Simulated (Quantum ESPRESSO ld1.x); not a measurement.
In V, configuration [Ar] 3d10 4s2 4p5.5 4d9 5d0.5 (fractional occupations, a model configuration). Calculated with ld1.x of Quantum ESPRESSO 7.5: scalar-relativistic Kohn-Sham, revPBE, spin-unpolarised, spherical densities, point nucleus.

X-ray form factor f0, the Fourier transform of the density (f0(0) = 45):

sin(theta)/lambda (1/angstrom),f0 (electrons)
0.05,44.512
0.1,43.173
0.15,41.251
0.2,38.981
0.25,36.530
0.3,34.032
0.4,29.340
0.5,25.492
0.6,22.579
0.8,18.722
1,16.025
1.25,13.072
1.5,10.495
2,7.099

Run time: the calculation behind this needed 0.7 s on one thread (processor not recorded).
